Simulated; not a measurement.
Results of a calculation; reference values are marked as such.
All-electron atom: Pa4+ in [Rn] 5f0.75 6f0.25 (fractional occupations, a model configuration).

Code: a radial shooting solver on a logarithmic mesh with Libxc functionals. Model: scalar-relativistic Kohn-Sham, r2SCAN, spin-unpolarised, spherical densities, finite nucleus; meta-GGA in the generalised Kohn-Sham scheme; Fermi nuclear charge, rms radius 5.6995 fm.

Energy parts (eV):
part                       energy
total                  -739909.07
kinetic                 865313.55
electron-nucleus      -1865138.69
Hartree                 272478.42
exchange-correlation    -12562.35

Orbitals (lengths in bohr, moments of r in powers of bohr; r(max) is where P^2 peaks):
orbital  occ.  eigenvalue (eV)    r(max)      <r^2>
1s          2        -113057.7  0.008288  0.0002702
2s          2        -21120.59   0.04911   0.004040
2p          6        -17626.01   0.04184   0.003592
3s          2        -5357.408    0.1388    0.02584
3p          6        -4380.850    0.1413    0.02761
3d         10        -3514.887    0.1156    0.02300
4s          2        -1393.920    0.3096     0.1197
4p          6        -1073.544    0.3301     0.1392
4d         10        -743.7468    0.3335     0.1525
4f         14        -392.9966    0.2914     0.1539
5s          2        -339.3826    0.6472     0.5215
5p          6        -241.0927    0.7173     0.6601
5d         10        -134.7864    0.8126     0.9232
5f       0.75         -39.3192     1.076      2.213
6s          2         -84.1278     1.375      2.440
6p          6         -58.8114     1.610      3.424
6d          0         -32.6062     2.081      6.175
6f       0.25         -15.2796     4.071      21.66
7s          0         -29.3759     2.993      10.97
7p          0         -22.7778     3.652      16.33

The highest occupied level is 6f at -15.280 eV. The configuration is held as typed, so some empty levels lie below it. Summed over all electrons, <r^2> = 51.97 bohr^2, which gives a Langevin (diamagnetic) susceptibility term of -41.2 x 10^-6 cm^3/mol.

Timing: the run behind this took 0.13 s on one thread (processor not recorded).
